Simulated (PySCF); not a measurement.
Cl2, charge -1, doublet, at a GFN2-xTB geometry (a state made from the parent by changing its charge; the spin is typed, not shown lowest); PBE0/6-31+G*, IEF-PCM(water) in PySCF.

Starting point, a job that works:

Input for PySCF:
```python
from pyscf import gto, scf, dft, solvent

mol = gto.Mole()
mol.atom = '''
    Cl   -0.00000000   -0.00000000   -1.28417277
    Cl    0.00000000    0.00000000    1.28417277
'''
mol.basis = '6-31+g*'
mol.charge = -1
mol.spin = 1
mol.verbose = 4
mol.build()

mf = dft.UKS(mol)
mf.xc = 'pbe0'
mf = mf.PCM()
mf.with_solvent.method = 'IEF-PCM'
mf.with_solvent.eps = 78.3553
mf.kernel()
```

It converges to -920.21483 Eh.

Edit:
```diff
 mf = mf.PCM()
-mf.with_solvent.method = 'IEF-PCM'
+mf.with_solvent.method = 'IEFPCM-SMD'
 mf.with_solvent.eps = 78.3553
```

**Question.** What does the program do after this edit?

**Answer.** The model's name is misspelt. The program stops before any SCF cycle: `RuntimeError: Unknown implicit solvent model: IEFPCM-SMD`.

Edit:
```diff
 mf.with_solvent.method = 'IEF-PCM'
-mf.with_solvent.eps = 78.3553
+mf.with_solvent.eps = 1.78
 mf.kernel()
```

**Question.** What happens when this is run?

**Answer.** The optical dielectric constant of water was typed for the static one. The run ends without an error, but with the wrong result: -920.16213 Eh against -920.21483 Eh for the correct input (33.07 kcal/mol).
